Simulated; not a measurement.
Two structures of CH₁₃FSi₄, closed shell, reached by relaxing down either side of one saddle point (PBE0-D4/def2-TZVP). Energies are electronic, without zero-point energy. Computed with an electronic-structure code (basis: def2-TZVPP and def2-QZVPP); correlated methods freeze the cores. Extrapolation: Hartree–Fock as exp(−7.88 √X), correlation as X^−2.97. First:

```
19
angstrom
Si -0.2699 0.1453 -0.2012
Si 2.0476 0.4209 -0.0293
Si -1.0911 2.1802 -1.0142
Si -1.0831 -0.1466 1.9733
C -0.7184 -1.2906 -1.3366
H 1.9220 -2.2418 0.7488
F 1.4420 -3.0339 0.6810
H 2.7112 0.5195 -1.3571
H 2.3842 1.6240 0.7765
H 2.7009 -0.7332 0.6771
H -2.5766 2.1434 -1.1098
H -0.5430 2.4680 -2.3689
H -0.7008 3.2883 -0.1013
H -2.5585 -0.3449 1.9527
H -0.4514 -1.3249 2.6257
H -0.7794 1.0664 2.7806
H -1.8039 -1.3850 -1.4129
H -0.3176 -1.1295 -2.3396
H -0.3142 -2.2258 -0.9446
```

Second:

```
19
angstrom
Si -0.5983 -0.4580 0.3308
Si 3.2345 0.6996 -0.7814
Si -0.7940 1.8283 -0.1756
Si -2.0643 -1.0176 2.0785
C -0.9083 -1.5131 -1.1762
H 2.5544 1.6509 0.1327
F 0.9099 -0.7550 0.8432
H 2.2426 0.1165 -1.7206
H 4.2587 1.4351 -1.5686
H 3.8904 -0.3789 -0.0040
H -2.2388 2.1220 -0.3939
H -0.0509 2.1950 -1.4115
H -0.3082 2.6657 0.9531
H -3.4617 -0.7698 1.6261
H -1.9346 -2.4536 2.4496
H -1.8018 -0.1827 3.2810
H -1.9206 -1.3425 -1.5532
H -0.2014 -1.2674 -1.9722
H -0.8075 -2.5746 -0.9379
```

Question: Which bonds change from the first to the second?

Answer: CH₁₂Si₄ ([CH3][Si]([SiH3])([SiH3])[SiH3]) + HF → CH₉FSi₃ ([CH3][Si]([F])([SiH3])[SiH3]) + SiH₄; bonds formed: Si1–F7, Si2–H6; bonds broken: Si1–Si2, H6–F7.

Question: Give the saddle point's structure and its height above each. (An estimate is asked for; the value comes from the calculation.)

Answer: Computed: 1.893 eV above the first and 2.987 eV above the second (CCSD(T) at an estimated basis limit (MP2 extrapolated from triple and quadruple zeta, plus CCSD(T) − MP2 in triple zeta)).
```xyz
19
angstrom
Si -0.1549 -0.4192 0.0557
Si 2.2723 0.5013 -0.2824
Si -0.6773 1.7830 -0.7042
Si -1.3292 -0.3725 2.0818
C -0.7085 -1.5403 -1.3351
H 1.5329 -0.9182 0.4691
F 0.9293 -1.8992 0.8909
H 2.2102 0.5667 -1.7630
H 2.0845 1.8411 0.3269
H 3.6164 -0.0166 0.1138
H -2.1135 1.6963 -1.1077
H 0.0920 2.3159 -1.8634
H -0.5753 2.7601 0.4144
H -2.5326 0.4944 1.9468
H -1.7484 -1.7331 2.5064
H -0.4442 0.2194 3.1204
H -1.6623 -1.1884 -1.7348
H 0.0215 -1.5235 -2.1485
H -0.8129 -2.5675 -0.9872
```

The T1 diagnostic stays at or below 0.015.

Labels in which every atom is bracketed show which atoms are joined, not bond orders.

For scale, one of the runs: CCSD(T)/def2-TZVPP, 412 basis functions, launched by `dft run in.yaml --threads 4 --pin off --events-out ev --progress --plain --max-ram 66560MiB --backend cuda --devices 0, --max-vram 37GiB`. The run took 21 s on 4 CPU threads of an AMD EPYC 7R13 and a share of one NVIDIA H100 (shared host), with 1 GiB of host memory at its peak.
